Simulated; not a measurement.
Someone proposes this structure and relaxes it. GaBr2, multiplicity 2.

```xyz
3

Ga     0.7554     0.3703     0.2442
Br    -0.6783     1.3459    -1.4357
Br    -0.0771    -1.7162     1.1915
```
Charge 0, spin multiplicity 2.

Method: PBE0/def2-TZVP, unrestricted.

After 3 energy evaluations the energy has fallen by 3.04 kcal/mol and the intended bonds are there, in a shape that is bent, 120°. The end point (C2v): minimum.

Final distances Ga1–Br2 2.315 Å, Ga1–Br3 2.315 Å; angles at Ga1 120°.

No other multiplicity that converged ends lower. At the end point <S²> = 0.75. Bonds are judged by distance (1.2 times the sum of covalent radii, 1.32 for bridging hydrogen, 1.5 where pieces are held stiffly; atoms across a flat four-ring of two O, N, S or halogen bridges, and doubly bridged s-block atoms, are not joined).
